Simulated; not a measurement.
Basis sets compared for GeC₄⁺. The state is a doublet with charge 1. Geometry B3LYP-D4/def2-SVP. The program on 4 threads of Intel Xeon 6975P-C on a shared host; times are rough, and most runs start from earlier orbitals.

Cartesian coordinates in Å:
```
Ge 0.009 -0.004 0.018
C -0.829 0.419 -1.508
C 0.804 -0.401 1.471
C 1.414 -0.716 2.576
C -1.399 0.702 -2.557
```

Another isomer (doublet) lies 4.52 eV lower at PBE0-D4/def2-TZVP; other spin states weren't run for this one.

```csv
level,functions,energy (Eh),HOMO (eV),LUMO (eV),wall time
PBE-D4/def2-SVP,88,-2227.8478,-12.78,-12.46,0.65 s
PBE0-D4/def2-SVP,88,-2227.8809,-13.54,-11.24,0.8 s
```

(1) Estimate the rows for PBE-D4/def2-TZVP (with forces), PBE0-D4/def2-TZVP.

Results:

(1) 
```json
{"level": "PBE-D4/def2-TZVP (with forces)", "functions": "172", "energy (Eh)": "-2228.2784", "HOMO (eV)": "-12.90", "LUMO (eV)": "-12.53", "wall time": "1.3 s"}
{"level": "PBE0-D4/def2-TZVP", "functions": "172", "energy (Eh)": "-2228.3105", "HOMO (eV)": "-13.67", "LUMO (eV)": "-11.30", "wall time": "1.9 s"}
```
